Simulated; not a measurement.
Results of a calculation; reference values are marked as such.
Species: the caesium ion Cs3+. Configuration: [Kr] 4d10 5s2 5p4 (the NIST ground configuration).

Code: a radial shooting solver on a logarithmic mesh with Libxc functionals. Model: scalar-relativistic Kohn-Sham, SCAN, spin-polarised, spherical densities, finite nucleus; open shells are filled with parallel spins first (spin-orbit coupling, left out, can overturn this in heavy ions); meta-GGA in the generalised Kohn-Sham scheme; Fermi nuclear charge, rms radius 4.8041 fm.

Energy parts (hartree):
total: -7785.8855
kinetic: 8203.3272
electron-nucleus: -18783.4590
Hartree: 2986.4611
exchange-correlation: -192.2147

Orbitals (lengths in bohr, moments of r in powers of bohr; r(max) is where P^2 peaks; r(90%) holds 90 % of the orbital's charge):
| orbital | occ. | eigenvalue (hartree) | r(90%) | r(max) | <r^4> | <r^2> |
|---|---|---|---|---|---|---|
| 1s up | 1 | -1318.883 | 0.0470 | 0.01678 | 2.249e-06 | 0.0009253 |
| 1s down | 1 | -1318.879 | 0.0470 | 0.01678 | 2.249e-06 | 0.0009253 |
| 2s up | 1 | -208.5030 | 0.173 | 0.09477 | 0.0003776 | 0.01482 |
| 2s down | 1 | -208.5009 | 0.173 | 0.09478 | 0.0003776 | 0.01482 |
| 2p up | 3 | -187.0103 | 0.160 | 0.07621 | 0.0002748 | 0.01177 |
| 2p down | 3 | -187.0064 | 0.160 | 0.07621 | 0.0002748 | 0.01177 |
| 3s up | 1 | -44.50692 | 0.438 | 0.2720 | 0.01572 | 0.1017 |
| 3s down | 1 | -44.50394 | 0.438 | 0.2720 | 0.01572 | 0.1017 |
| 3p up | 3 | -37.53380 | 0.445 | 0.2663 | 0.01653 | 0.1020 |
| 3p down | 3 | -37.52960 | 0.445 | 0.2663 | 0.01652 | 0.1020 |
| 3d up | 5 | -27.32943 | 0.429 | 0.2207 | 0.01420 | 0.08841 |
| 3d down | 5 | -27.32448 | 0.428 | 0.2207 | 0.01419 | 0.08840 |
| 4s up | 1 | -9.38449 | 0.998 | 0.6427 | 0.4330 | 0.5443 |
| 4s down | 1 | -9.37555 | 0.998 | 0.6431 | 0.4329 | 0.5447 |
| 4p up | 3 | -7.14061 | 1.08 | 0.6727 | 0.5825 | 0.6213 |
| 4p down | 3 | -7.13224 | 1.08 | 0.6732 | 0.5797 | 0.6207 |
| 4d up | 5 | -3.86949 | 1.26 | 0.7198 | 1.103 | 0.8132 |
| 4d down | 5 | -3.85663 | 1.26 | 0.7201 | 1.076 | 0.8068 |
| 5s up | 1 | -2.05273 | 2.40 | 1.529 | 14.43 | 3.161 |
| 5s down | 1 | -1.96396 | 2.40 | 1.508 | 14.35 | 3.141 |
| 5p up | 3 | -1.50312 | 2.74 | 1.713 | 24.36 | 4.080 |
| 5p down | 1 | -1.41605 | 2.77 | 1.722 | 25.35 | 4.136 |

The highest occupied level is 5p down at -38.533 eV. The density falls to 0.001 e/bohr^3 at r = 3.59 bohr. Spin moment in Bohr magnetons: 2. The electron density at the nucleus is 3.064e+05 e/bohr^3 (large components only). Summed over all electrons, <r^2> = 37.39 bohr^2, which gives a Langevin (diamagnetic) susceptibility term of -29.6 x 10^-6 cm^3/mol. The spin density at the nucleus is -0.839 e/bohr^3 (1s -0.358, 2s 0.166, 3s 0.560, 4s 1.774, 5s -2.981). For comparison, the ionisation energy in NIST's Atomic Spectra Database is 43 eV (theoretical). In exact Kohn-Sham theory the highest level is minus the ionisation energy, but local and semilocal functionals leave it too shallow, through self-interaction and a potential that decays too fast; potentials with the right tail come closer.

Empty levels of this run are not shown, since the potential may be unsettled where no density lies.

Timing: the calculation behind this took 0.37 s on one thread (processor not recorded).
